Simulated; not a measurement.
# Which is lower?

The two ends of one reaction step of C2H7FSi, closed shell (PBE0-D4/def2-TZVP).

A:

Si1  (0.231, 0.047, -0.451)
F2  (1.689, 0.339, -3.330)
H3  (1.263, 0.254, -2.489)
C4  (0.122, 1.274, 0.971)
C5  (-0.743, -1.399, 0.256)
H6  (0.886, 0.954, 1.696)
H7  (0.364, 2.297, 0.680)
H8  (-0.836, 1.252, 1.499)
H9  (-0.611, -1.537, 1.333)
H10  (-0.563, -2.340, -0.266)
H11  (-1.803, -1.142, 0.100)
(Å)

B:

| atom | x (Å) | y (Å) | z (Å) |
| --- | --- | --- | --- |
| Si1 | 0.4155 | 0.0191 | -0.5616 |
| F2 | -0.0784 | 0.5315 | -2.0043 |
| H3 | 1.8446 | -0.3650 | -0.7169 |
| C4 | 0.2463 | 1.4231 | 0.6415 |
| C5 | -0.6078 | -1.4562 | -0.0887 |
| H6 | 0.6123 | 1.1266 | 1.6285 |
| H7 | 0.8246 | 2.2904 | 0.3150 |
| H8 | -0.7979 | 1.7286 | 0.7456 |
| H9 | -0.2764 | -1.8586 | 0.8728 |
| H10 | -0.5190 | -2.2498 | -0.8340 |
| H11 | -1.6638 | -1.1897 | 0.0020 |

Basis: def2-TZVPP; cores frozen in the correlated methods. B3LYP uses VWN-RPA correlation.

Q: Which structure is lower at CCSD(T), and by how much? (To be estimated.)

A: Computed: B, by 345.8 kJ/mol (electronic energy, against the other). By their contacts, A is a complex of C₂H₆Si (C[Si]C) + HF and B is C₂H₇FSi (C[SiH](C)F).

All methods give the same order:

```csv
method,E(B) − E(A) (kJ/mol)
SPW92,-335.9
PBE-D4,-322.6
BLYP-D4,-323.0
r2SCAN-D4,-360.0
B97M-V,-356.8
PBE0-D4,-340.6
B3LYP-D4,-339.2
r2SCAN0-D4,-364.5
BHLYP-D4,-360.1
CAM-B3LYP-D4,-353.0
wB97X-V,-356.7
wB97M-V,-345.0
B2PLYP,-348.0
PBE-QIDH,-358.2
RPA on PBE,-338.3
HF,-372.2
MP2,-357.8
CCSD,-349.3
CCSD(T),-345.8
```

T1 diagnostic: at most 0.011. The restricted Hartree–Fock reference is unstable towards an unrestricted one at one or more of these structures.

For scale, one of the runs: CCSD(T)/def2-TZVPP, 233 basis functions, launched by `dft run in.yaml --threads 4 --pin off --events-out ev --progress --plain --max-ram 9574MiB`. Time: 97 s of wall clock on 4 CPU threads of an Arm Neoverse V1; the host was shared. Peak host memory: 4.1 GiB.
